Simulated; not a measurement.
A set of 12 reactions (ligand exchange), with CCSD(T)/CBS values in kJ/mol:

```json
{"reaction": "`FC(F)(F)C[O][Hf]([F])([F])[F]` + HBr → `[F][Hf]([F])([F])[Br]` + `OCC(F)(F)F`", "ΔE": "-21.6"}
{"reaction": "`BNC(=O)S` + `N[SiH2][SiH3]` → `BN[SiH2][SiH3]` + `NC(=O)S`", "ΔE": "-13.6"}
{"reaction": "`[SiH3][NH][SnH2][SiH3]` + `OB(S)Cl` → `[SiH3]OB(S)Cl` + `[SiH3][NH][SnH3]`", "ΔE": "-51.6"}
{"reaction": "`[Cl][GeH2][GeH3]` + `[CH3][Al]([OH])[F]` → `[CH3][Al]([F])[O][GeH3]` + `[Cl][GeH3]`", "ΔE": "-0.4"}
{"reaction": "`O=C=N[SiH2]O` + `O[SiH](F)F` → `O[SiH2]O[SiH](F)F` + `N=C=O`", "ΔE": "-23.4"}
{"reaction": "`O[SiH](O)[Si](F)(Cl)Cl` + HI → `F[Si](Cl)(Cl)I` + `O[SiH2]O`", "ΔE": "-93.2"}
{"reaction": "`[NH2][AlH][CH]=O` + `BS` → `B[S][AlH][NH2]` + `C=O`", "ΔE": "-119.0"}
{"reaction": "`F[SiH2]OBS` + `CCO` → `CCOBS` + `O[SiH2]F`", "ΔE": "-13.2"}
{"reaction": "`Cl[SiH2][NH][GeH3]` + `CN[SiH3]` → `CN([SiH3])[SiH2]Cl` + `[NH2][GeH3]`", "ΔE": "2.1"}
{"reaction": "`O=C=NBCl` + `[SiH3][SeH]` → `[SiH3][Se]BCl` + `N=C=O`", "ΔE": "30.0"}
{"reaction": "`F[B](Cl)[GeH3]` + `OC(F)(F)F` → `FB(Cl)OC(F)(F)F` + GeH₄", "ΔE": "-109.6"}
{"reaction": "`[F][Al]([F])[I]` + `BS` → `B[S][Al]([F])[F]` + HI", "ΔE": "36.9"}
```

Computed with an electronic-structure code on PBE0-D4/def2-TZVP structures; ΔE is electronic, products minus reactants. CCSD(T)/CBS is the MP2 limit (def2-TZVPP, def2-QZVPP) plus CCSD(T) − MP2 in def2-TZVPP, frozen cores. This one scheme is used for every species. Functionals use def2-TZVPP. B3LYP here is the variant with VWN-RPA as its local correlation; programs differ in this. Elements past krypton have def2 core potentials. For Br, Ge, Hf, I, Se, Sn outer-core shells are correlated without core-valence functions, which leaves a few kJ/mol of doubt a bond. Scalar relativity is left out up to krypton. Each species was taken in one conformer, which may not be the lowest. Close contacts that the SMILES don't draw, and that count in the energies: H···Al 1.92 Å in `B[S][Al]([F])[F]`.

(1) Give the mean, mean absolute and largest difference (level minus CCSD(T)/CBS, kJ/mol) for: PBE-D4, PBE0-D4, B3LYP-D4, ωB97X-V, ωB97M-V, r2SCAN, B3LYP, MP2/def2-TZVPP, SCS-MP2/def2-TZVPP, CCSD(T)/def2-TZVPP, HF/def2-QZVPP, MP2/def2-QZVPP, SCS-MP2/def2-QZVPP, CCSD/CBS(def2). (Best estimate.)

The largest T1 diagnostic in the set is 0.018, for `N=C=O` (customary mark 0.02).

CCSD(T)/CBS is a level of theory with its own doubt, and the functionals carry their triple-zeta basis error, so these figures describe this set and don't rank the functionals.

Answers

(1) The program gave:
```json
{"level": "PBE-D4", "mean": "5.1", "mean absolute": "7.0", "largest": "19.6"}
{"level": "PBE0-D4", "mean": "3.1", "mean absolute": "4.6", "largest": "12.9"}
{"level": "B3LYP-D4", "mean": "2.8", "mean absolute": "4.8", "largest": "12.7"}
{"level": "ωB97X-V", "mean": "1.1", "mean absolute": "3.4", "largest": "8.8"}
{"level": "ωB97M-V", "mean": "0.4", "mean absolute": "2.5", "largest": "7.8"}
{"level": "r2SCAN", "mean": "0.3", "mean absolute": "2.9", "largest": "5.9"}
{"level": "B3LYP", "mean": "3.7", "mean absolute": "5.6", "largest": "15.6"}
{"level": "MP2/def2-TZVPP", "mean": "-2.4", "mean absolute": "3.7", "largest": "-8.9"}
{"level": "SCS-MP2/def2-TZVPP", "mean": "-2.0", "mean absolute": "4.7", "largest": "-13.8"}
{"level": "CCSD(T)/def2-TZVPP", "mean": "-0.2", "mean absolute": "3.0", "largest": "7.5"}
{"level": "HF/def2-QZVPP", "mean": "-2.1", "mean absolute": "14.1", "largest": "-31.6"}
{"level": "MP2/def2-QZVPP", "mean": "-2.5", "mean absolute": "3.5", "largest": "-13.6"}
{"level": "SCS-MP2/def2-QZVPP", "mean": "-2.2", "mean absolute": "4.5", "largest": "-11.7"}
{"level": "CCSD/CBS(def2)", "mean": "0.4", "mean absolute": "1.6", "largest": "4.5"}
```

Wall times of runs on species here (2 to 13 atoms): PBE-D4/def2-TZVPP single point (45 runs), 0.4 to 6 s each on 2 to 4 threads, plus one NVIDIA H100 GPU for 2 of the runs; B3LYP-D4/def2-TZVPP single point (45 runs), 0.4 to 11 s each on 2 to 4 threads, plus one NVIDIA H100 GPU for 2 of the runs; wB97X-V/def2-TZVPP single point (45 runs), 0.9 to 15 s each on 2 to 4 threads, plus one NVIDIA H100 GPU for 2 of the runs; CCSD(T)/def2-QZVPP single point (7 runs), 2.6 to 33 s each on 2 threads, plus one NVIDIA H100 GPU for one of the runs; PBE0-D4/def2-TZVP relaxation (45 runs), 2 s to 4.9 min each on 2 to 4 threads, plus one NVIDIA H100 GPU for 3 of the runs; PBE0-D4/def2-TZVP vibrational analysis (37 runs), 3.5 s to 3.2 min each on 2 to 4 threads, plus one NVIDIA H100 GPU for 2 of the runs. They ran on various AMD EPYC, Arm Neoverse and Intel Xeon processors (where recorded). Some hosts and some GPUs were shared, and the program was a development build.
